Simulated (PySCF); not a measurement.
Removing the step error of a finite difference

System: H₃BrOSi (SMILES O[SiH2]Br), singlet, geometry from GFN2-xTB, atoms displaced at random by about 0.03 Å a coordinate. Level: HF/6-31G, gradient run with PySCF. Sums are taken with unrounded values, so a last digit can differ.

Central differences of the energy along z of atom 6 gave a gradient component of -0.019111 Eh/bohr at step 0.05 and -0.019053 Eh/bohr at step 0.2 (atomic units).

Problem. Extrapolate to zero step.

Solution. The leading error of a symmetric difference goes as h², so A(h) = A0 + c h². Then c = (-0.019053 - (-0.019111))/(0.2² - 0.05²) = 0.00157 (atomic units) and A0 = -0.019111 - c × 0.05² = -0.019115 Eh/bohr. The analytic value from the same program and level is -0.019112 Eh/bohr: the smaller step missed it by 0.000000, the extrapolation by -0.000003. Here the extrapolation doesn't help: the miss is so small that orders beyond h², or the SCF convergence of the energies and of the analytic gradient itself (run with a looser threshold), can account for it.
